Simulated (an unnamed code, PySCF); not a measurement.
Process, species as SMILES: CN(C)B(Cl)N(C)C + 7 [H][H] (H2) -> B (BH3) + 4 C (CH4) + Cl (HCl) + 2 N (NH3)
Each molecule is optimised on its own at B3LYP-D3(BJ)/def2-TZVP (unnamed code), one conformer each, not searched for the lowest. Frequencies are from the unnamed code or PySCF.

Property: energy of full hydrogenation (0 K, with B3LYP-D3(BJ) harmonic zero-point energies), in kJ/mol. Valence correlation only, unless marked. No spin-orbit coupling. Non-relativistic. CBS marks a two-point X^-3 extrapolation of the correlation energy; Hartree-Fock from the larger set. The bracket is a focal-point correction in the basis named.

```
level                          program  energy of full hydrogenation (kJ/mol)
----------------------  --------------  -------------------------------------
PBE/def2-TZVPD                 unnamed                                  -48.6
r2SCAN-D4/def2-TZVPD   unnamed + dftd4                                  -20.3
B3LYP/def2-TZVPD               unnamed                                  -96.2
PBE0-D3(BJ)/def2-TZVPD  unnamed + dftd3                                  -39.2
PBE0-D4/def2-TZVP      unnamed + dftd4                                  -25.7
B2GP-PLYP/def2-TZVPD           unnamed                                  -52.7
SCS-MP2/cc-pV(D+d)Z            unnamed                                  -24.1
```

Task: What does RI-MP2/CBS(cc-pV(T+d)Z,cc-pV(Q+d)Z)+[CCSD(T)-MP2]/cc-pV(T+d)Z (unnamed code) give?

Result: -43.1 kJ/mol
